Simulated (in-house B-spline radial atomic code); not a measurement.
Ds⁵⁺. Computed with a B-spline radial atomic code. Model: all-electron spherical atom, spin shells full or empty, radial basis limit, no spin-orbit coupling, Breit or QED, empty-state partial waves extrapolated as (l+1/2)^-4, RPA, G0W0 and static COHSEX of the highest shell as one setting changes (uncorrelated shells keep exact exchange).

Without the two-electron picture change, core correlation of heavy ions comes too large.

Given: element Ds; charge 5; filled core Rn; hamiltonian one-electron scalar X2C; mean-field start HSE06; highest l of empty states 9; nuclear rms radius 6.0522 fm; highest mean-field shell 6d up.

Shell: 5f 7 7, 6d 5 0 (electrons up and down).

```json
{"lowest nl shells left uncorrelated": "0", "RPA correlation energy (hartree)": "-10.19", "G0W0 level (eV)": "-69.652", "G0W0 minus most complete (meV)": "0", "COHSEX level (eV)": "-72.419", "linearised minus solved G0W0 (meV)": "-175.2"}
{"lowest nl shells left uncorrelated": "1", "RPA correlation energy (hartree)": "-9.7631", "G0W0 level (eV)": "-69.652", "G0W0 minus most complete (meV)": "0", "COHSEX level (eV)": "-72.419", "linearised minus solved G0W0 (meV)": "-175.2"}
{"lowest nl shells left uncorrelated": "2", "RPA correlation energy (hartree)": "-9.5089", "G0W0 level (eV)": "-69.651", "G0W0 minus most complete (meV)": "0.2", "COHSEX level (eV)": "-72.419", "linearised minus solved G0W0 (meV)": "-175.2"}
{"lowest nl shells left uncorrelated": "3", "RPA correlation energy (hartree)": "-8.8056", "G0W0 level (eV)": "-69.651", "G0W0 minus most complete (meV)": "0.7", "COHSEX level (eV)": "-72.42", "linearised minus solved G0W0 (meV)": "-175.1"}
{"lowest nl shells left uncorrelated": "4", "RPA correlation energy (hartree)": "-8.5939", "G0W0 level (eV)": "-69.651", "G0W0 minus most complete (meV)": "1", "COHSEX level (eV)": "-72.42", "linearised minus solved G0W0 (meV)": "-175.1"}
{"lowest nl shells left uncorrelated": "5", "RPA correlation energy (hartree)": "?", "G0W0 level (eV)": "?", "G0W0 minus most complete (meV)": "?", "COHSEX level (eV)": "?", "linearised minus solved G0W0 (meV)": "?"}
{"lowest nl shells left uncorrelated": "6", "RPA correlation energy (hartree)": "-6.7984", "G0W0 level (eV)": "-69.648", "G0W0 minus most complete (meV)": "3.7", "COHSEX level (eV)": "-72.414", "linearised minus solved G0W0 (meV)": "-174.7"}
{"lowest nl shells left uncorrelated": "7", "RPA correlation energy (hartree)": "-6.6063", "G0W0 level (eV)": "-69.648", "G0W0 minus most complete (meV)": "3.9", "COHSEX level (eV)": "-72.413", "linearised minus solved G0W0 (meV)": "-174.7"}
{"lowest nl shells left uncorrelated": "8", "RPA correlation energy (hartree)": "-6.0185", "G0W0 level (eV)": "-69.647", "G0W0 minus most complete (meV)": "4.2", "COHSEX level (eV)": "-72.411", "linearised minus solved G0W0 (meV)": "-174.6"}
{"lowest nl shells left uncorrelated": "9", "RPA correlation energy (hartree)": "-4.9715", "G0W0 level (eV)": "-69.656", "G0W0 minus most complete (meV)": "-4.2", "COHSEX level (eV)": "-72.428", "linearised minus solved G0W0 (meV)": "-175.7"}
{"lowest nl shells left uncorrelated": "10", "RPA correlation energy (hartree)": "-3.4471", "G0W0 level (eV)": "-69.625", "G0W0 minus most complete (meV)": "26.4", "COHSEX level (eV)": "-72.355", "linearised minus solved G0W0 (meV)": "-171.6"}
{"lowest nl shells left uncorrelated": "11", "RPA correlation energy (hartree)": "-3.2953", "G0W0 level (eV)": "-69.626", "G0W0 minus most complete (meV)": "25.9", "COHSEX level (eV)": "-72.357", "linearised minus solved G0W0 (meV)": "-171.7"}
{"lowest nl shells left uncorrelated": "12", "RPA correlation energy (hartree)": "-2.8016", "G0W0 level (eV)": "-69.632", "G0W0 minus most complete (meV)": "19.5", "COHSEX level (eV)": "-72.375", "linearised minus solved G0W0 (meV)": "-172.5"}
{"lowest nl shells left uncorrelated": "13", "RPA correlation energy (hartree)": "?", "G0W0 level (eV)": "?", "G0W0 minus most complete (meV)": "?", "COHSEX level (eV)": "?", "linearised minus solved G0W0 (meV)": "?"}
{"lowest nl shells left uncorrelated": "14", "RPA correlation energy (hartree)": "-1.7276", "G0W0 level (eV)": "-69.654", "G0W0 minus most complete (meV)": "-2.1", "COHSEX level (eV)": "-72.418", "linearised minus solved G0W0 (meV)": "-179.7"}
{"lowest nl shells left uncorrelated": "15", "RPA correlation energy (hartree)": "-0.42865", "G0W0 level (eV)": "-69.457", "G0W0 minus most complete (meV)": "194.8", "COHSEX level (eV)": "-71.81", "linearised minus solved G0W0 (meV)": "-160.7"}
{"lowest nl shells left uncorrelated": "16", "RPA correlation energy (hartree)": "-0.12719", "G0W0 level (eV)": "-69.386", "G0W0 minus most complete (meV)": "266", "COHSEX level (eV)": "-71.452", "linearised minus solved G0W0 (meV)": "-167.6"}
```

Q: What follows for lowest nl shells left uncorrelated = 13?

A: RPA correlation energy -1.9143 hartree; G0W0 level -69.661 eV; G0W0 minus most complete -9.7 meV; COHSEX level -72.42 eV; linearised minus solved G0W0 -177.7 meV.

Q: What follows for lowest nl shells left uncorrelated = 5?

A: RPA correlation energy -7.9293 hartree; G0W0 level -69.65 eV; G0W0 minus most complete 1.7 meV; COHSEX level -72.42 eV; linearised minus solved G0W0 -175 meV.

Run times: 17 timed runs behind this took 1.7 to 9.6 s of wall time each (median 5 s), on one thread of Intel Xeon 6975P-C (Granite Rapids). The hosts were shared, so the times are rough.
